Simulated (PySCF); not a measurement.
# Electric field gradients and quadrupole coupling constants

[(OMe)3Ti]2O, C₆H₁₈O₇Ti₂ (singlet state).
Cartesian coordinates in Å at the PBE0-D3(BJ)/def2-SVP level; atoms count from 1:
```
atom  x, y, z in Å
Ti1   -1.7261    0.2529    0.3384
O2    -1.5122   -0.6813   -1.1733
C3    -1.0263   -0.5953   -2.4683
O4    -3.1718   -0.2778    1.2199
C5    -4.5184   -0.3868    1.5038
O6    -1.7757    1.9669   -0.1010
C7    -1.0341    3.1306   -0.2492
O8    -0.2244    0.0038    1.3042
Ti9    1.4341   -0.2667    0.6630
O10    2.6664    0.0161    1.9060
C11    3.5725   -0.3526    2.8813
O12    1.5155   -1.9409    0.0986
C13    0.8465   -3.0842   -0.3139
O14    1.6253    0.8369   -0.7321
C15    2.2572    1.2900   -1.8731
H16   -0.9366    0.4547   -2.8012
H17   -0.0260   -1.0590   -2.5421
H18   -1.6983   -1.1215   -3.1692
H19   -4.6674   -0.7689    2.5296
H20   -5.0185   -1.0860    0.8087
H21   -5.0291    0.5909    1.4304
H22   -1.2688    3.8469    0.5574
H23   -1.2719    3.6177   -1.2114
H24    0.0490    2.9166   -0.2251
H25    3.9476   -1.3798    2.7176
H26    4.4410    0.3300    2.8844
H27    3.1105   -0.3139    3.8841
H28    1.3089   -3.4913   -1.2306
H29   -0.2149   -2.8664   -0.5261
H30    0.8968   -3.8661    0.4640
H31    1.6557    2.0792   -2.3599
H32    3.2500    1.7181   -1.6434
H33    2.3992    0.4755   -2.6075
```

Field gradients from the PBE0/pcSseg-1 (pcSseg-2 on Ti) density (PySCF, non-relativistic), principal values in atomic units, ordered |Vxx| ≤ |Vyy| ≤ |Vzz|:

| atom | Vxx | Vyy | Vzz |
| --- | --- | --- | --- |
| O2 | -0.7363 | -0.7856 | 1.5218 |
| O4 | -0.7209 | -0.8200 | 1.5410 |
| O6 | -0.6875 | -0.7963 | 1.4838 |
| O8 | -0.0307 | -0.1348 | 0.1655 |
| O10 | -0.7356 | -0.7939 | 1.5294 |
| O12 | -0.7245 | -0.7617 | 1.4862 |
| O14 | -0.6915 | -0.8636 | 1.5551 |

Problem. Find the asymmetry η = (Vxx − Vyy)/Vzz and the couplings χ = eQV/h (234.96 MHz × Q in barn × V in au), with Q(17O) = −0.0256 b.

Solution. 
```tsv
atom	environment	nucleus	η	χzz (MHz)	χxx (MHz)	χyy (MHz)
O2	oxygen bonded to C and Ti	17O	0.03	-9.15	4.43	4.73
O4	oxygen bonded to C and Ti	17O	0.06	-9.27	4.34	4.93
O6	oxygen bonded to C and Ti	17O	0.07	-8.93	4.14	4.79
O8	oxygen bonded to 2 Ti	17O	0.63	-0.995	0.185	0.811
O10	oxygen bonded to C and Ti	17O	0.04	-9.20	4.42	4.78
O12	oxygen bonded to C and Ti	17O	0.03	-8.94	4.36	4.58
O14	oxygen bonded to C and Ti	17O	0.11	-9.35	4.16	5.19
```

The gradient is axial or nearly so (η below 0.05) at O2, O10 and O12. The tensor is traceless: Vxx + Vyy + Vzz = 0.

Problem. What is Vzz at O6 in SI units (1 au = 9.71736 × 10²¹ V/m²)?

Solution. 1.4838 au = 14.418 × 10²¹ V/m².

Problem. And the gradient at the other heavy atoms, for which no coupling is worked out here?

Solution. 
| atom | environment | Vzz (au) | η |
| --- | --- | --- | --- |
| Ti1 | titanium bonded to 4 O | -0.331 | 0.46 |
| C3 | carbon bonded to O and 3 H | 0.377 | 0.02 |
| C5 | carbon bonded to O and 3 H | 0.381 | 0.02 |
| C7 | carbon bonded to O and 3 H | 0.399 | 0.06 |
| Ti9 | titanium bonded to 4 O | 0.232 | 0.61 |
| C11 | carbon bonded to O and 3 H | 0.383 | 0.01 |
| C13 | carbon bonded to O and 3 H | 0.402 | 0.08 |
| C15 | carbon bonded to O and 3 H | 0.372 | 0.02 |

Were the hydrogens deuterons (Q(2H) = 0.00286 b), χzz would run from 182 kHz (H29 and H24) to 188 kHz (H18, H23, H30, H22 and 3 more).

Geometry: PBE0-D3(BJ)/def2-SVP; no solvent, vibrations or thermal averaging. The basis is small and wasn't made for field gradients, so the couplings can be 20 % off.

The PBE0/pcSseg-1 Ti:pcSseg-2 NMR shielding run behind this (33 atoms in its input) took 2.2 min (wall time) on 2 threads of AMD EPYC 9R45, with a peak memory of 4.5 GiB. The host was shared with other jobs, which can slow a run.
